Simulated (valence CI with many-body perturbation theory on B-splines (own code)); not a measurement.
## E1 transitions of Sg⁷⁵⁺

Level of theory: valence CI with perturbative core correlation (CI+MBPT): three valence electrons over a frozen Dirac-Fock core [Ar] 3d10, a basis of 11 s, 11 p, 9 d, 7 f, 5 g, 2 h, 1 i functions for each j, with the one-electron correlation potential Σ1, the two-electron term Σ2, the three-electron term Σ3, Breit, model QED; selected CI, second order for the rest (own B-spline code, finite nucleus).

No measured spectrum was set against this ion. As an estimate, large intervals hold to a few tenths of a per cent, small ones and those within an open d or f shell to about a per cent.

Lines 101 to 150 of 279 in falling wavelength, among levels below 2213.7 eV, chosen from the strongest by gf and those to the six lowest levels. Wavelengths and rates use the calculated energies. Electric multipoles are in the length gauge, E1 and E2 with the static RPA response of the core. Weak lines are less certain than strong ones. Lines between different terms over intervals too small for the method are left out, as are lines whose strength nearly cancels. The highest levels of a list are the least certain.

Levels are named by their leading jj configuration (3d3/2^4 stands for four electrons in 3d with j = 3/2), which in mixed levels can hold well under half, so a name can repeat and another be missing. Letters in brackets count levels of one name in rising energy.

```tsv
λ vac (Å)	Upper	Lower	A (s⁻¹)	S (a.u.)
30.04	(4s^2 4d5/2) J=5/2	(4s^2 4p3/2) J=3/2	1.74e+12	1.40e-01
30.00	(4s^2 4f5/2) J=5/2	(4s^2 4d3/2) J=3/2	9.89e+11	7.91e-02
29.93	(4s 4p3/2 4d5/2) J=5/2 [b]	(4s 4p3/2^2) J=3/2	2.71e+12	2.16e-01
29.91	(4s 4p1/2 4d5/2) J=5/2 [a]	(4s 4p1/2 4p3/2) J=3/2 [a]	1.60e+12	1.27e-01
29.86	(4s 4p3/2 4d5/2) J=3/2 [b]	(4s 4p3/2^2) J=1/2	1.43e+12	7.51e-02
29.85	(4s 4p3/2 4d5/2) J=7/2 [b]	(4s 4p1/2 4f5/2) J=5/2 [b]	1.56e+11	1.64e-02
29.79	(4p1/2 4p3/2 4d5/2) J=5/2 [b]	(4p1/2 4p3/2^2) J=3/2	2.63e+12	2.06e-01
29.68	(4s 4p3/2 4d5/2) J=7/2 [a]	(4s 4p3/2^2) J=5/2	1.34e+12	1.39e-01
29.51	(4p1/2 4p3/2 4d5/2) J=5/2 [b]	(4p1/2^2 4f5/2) J=5/2	1.27e+11	9.63e-03
29.50	(4s 4p3/2 4d5/2) J=3/2 [a]	(4s 4p3/2^2) J=5/2	2.35e+11	1.19e-02
29.46	(4p1/2 4p3/2 4d5/2) J=7/2 [b]	(4p1/2^2 4f5/2) J=5/2	9.12e+11	9.20e-02
29.45	(4s 4p1/2 4d5/2) J=5/2 [b]	(4s 4p1/2 4p3/2) J=5/2	3.04e+11	2.30e-02
29.42	(4p1/2^2 4f5/2) J=5/2	(4p1/2^2 4d3/2) J=3/2	6.92e+11	5.22e-02
29.28	(4s 4p1/2 4d5/2) J=3/2	(4s 4p1/2 4p3/2) J=5/2	3.88e+10	1.92e-03
29.13	(4s 4p1/2 4f5/2) J=7/2	(4s 4p1/2 4d3/2) J=5/2	1.09e+12	1.06e-01
29.02	(4s 4p1/2 4f5/2) J=5/2 [a]	(4s 4p1/2 4d3/2) J=3/2 [a]	1.06e+12	7.70e-02
28.79	(4s 4p3/2 4d5/2) J=7/2 [b]	(4s 4p3/2^2) J=5/2	1.11e+12	1.04e-01
28.76	(4p1/2 4p3/2^2) J=5/2	(4p1/2^2 4d3/2) J=3/2	5.10e+11	3.59e-02
28.49	(4s 4p1/2 4f5/2) J=5/2 [b]	(4s 4p1/2 4d3/2) J=5/2	2.10e+11	1.44e-02
28.44	(4s 4p1/2 4d5/2) J=5/2 [b]	(4s 4p1/2 4p3/2) J=3/2 [a]	1.22e+10	8.29e-04
28.39	(4s 4p3/2 4d5/2) J=5/2 [b]	(4s 4p1/2 4f5/2) J=3/2	1.59e+11	1.08e-02
28.28	(4s 4p1/2 4d5/2) J=3/2	(4s 4p1/2 4p3/2) J=3/2 [a]	1.43e+11	6.36e-03
25.01	(4s^2 4f5/2) J=5/2	(4s 4p1/2 4p3/2) J=3/2 [b]	7.80e+10	3.62e-03
24.56	(4s^2 4p3/2) J=3/2	(4s 4p1/2^2) J=1/2	2.50e+09	7.32e-05
24.11	(4s^2 4f5/2) J=5/2	(4s 4p1/2 4p3/2) J=5/2	2.52e+07	1.05e-06
23.43	(4s^2 4f5/2) J=5/2	(4s 4p1/2 4p3/2) J=3/2 [a]	2.85e+09	1.09e-04
22.26	(4s^2 4f7/2) J=7/2	(4s 4p1/2 4p3/2) J=5/2	4.04e+08	1.76e-05
18.85	(4p1/2^2 4d3/2) J=3/2	(4s^2 4p3/2) J=3/2	2.04e+08	2.70e-06
15.49	(4p1/2^2 4d5/2) J=5/2	(4s^2 4p3/2) J=3/2	3.54e+08	3.90e-06
14.34	(4s 4p1/2 4f5/2) J=5/2 [a]	(4s^2 4p3/2) J=3/2	2.37e+11	2.07e-03
14.32	(4s 4p1/2 4p3/2) J=3/2 [a]	(4s^2 4p1/2) J=1/2	1.93e+11	1.12e-03
14.29	(4p1/2 4p3/2 4d5/2) J=7/2 [a]	(4s 4p1/2 4d5/2) J=5/2 [b]	8.26e+11	9.52e-03
14.27	(4s 4p3/2 4d5/2) J=5/2 [a]	(4s^2 4d5/2) J=5/2	2.94e+12	2.53e-02
14.22	(4s 4p3/2^2) J=5/2	(4s^2 4p3/2) J=3/2	3.86e+12	3.28e-02
14.15	(4p1/2 4p3/2 4d5/2) J=3/2 [a]	(4s 4p1/2 4d5/2) J=3/2	7.00e+12	3.92e-02
14.13	(4s 4p3/2 4d5/2) J=7/2 [a]	(4s^2 4d5/2) J=5/2	1.55e+12	1.73e-02
14.13	(4p1/2 4p3/2 4d5/2) J=7/2 [a]	(4s 4p1/2 4d5/2) J=7/2	7.94e+11	8.85e-03
14.13	(4p1/2^2 4f5/2) J=5/2	(4s 4p1/2 4p3/2) J=3/2 [b]	3.37e+12	2.81e-02
14.11	(4p1/2 4p3/2^2) J=3/2	(4s 4p1/2 4p3/2) J=1/2	9.58e+12	5.32e-02
14.09	(4s 4p3/2 4d5/2) J=3/2 [a]	(4s^2 4d5/2) J=5/2	1.86e+12	1.03e-02
14.08	(4p1/2 4p3/2 4d5/2) J=5/2 [a]	(4s 4p1/2 4d5/2) J=5/2 [b]	6.93e+12	5.72e-02
14.07	(4p1/2 4p3/2^2) J=3/2	(4s 4p1/2 4p3/2) J=3/2 [b]	1.53e+12	8.42e-03
14.05	(4p1/2 4p3/2 4d5/2) J=9/2	(4s 4p1/2 4d5/2) J=7/2	8.12e+12	1.11e-01
14.01	(4s 4p1/2 4f5/2) J=3/2	(4s^2 4p3/2) J=3/2	1.44e+12	7.79e-03
14.01	(4p1/2 4p3/2 4d3/2) J=5/2 [a]	(4s 4p1/2 4d3/2) J=5/2	4.22e+12	3.44e-02
13.98	(4p1/2 4p3/2^2) J=5/2	(4s 4p1/2 4p3/2) J=3/2 [b]	5.87e+12	4.74e-02
13.97	(4s 4p1/2 4f5/2) J=5/2 [b]	(4s^2 4p3/2) J=3/2	6.04e+11	4.88e-03
13.95	(4p1/2 4p3/2 4d3/2) J=3/2 [a]	(4s 4p1/2 4d3/2) J=5/2	2.82e+12	1.51e-02
13.94	(4p1/2 4p3/2 4d5/2) J=7/2 [a]	(4s 4p1/2 4d5/2) J=5/2 [a]	1.11e+13	1.19e-01
13.93	(4s 4p3/2 4d5/2) J=7/2 [b]	(4s^2 4d5/2) J=5/2	1.63e+13	1.74e-01
```

Time and hardware: the calculation behind this needed 1.7 min on one thread of Arm Neoverse V2. The host was shared with other jobs, which can slow a run.
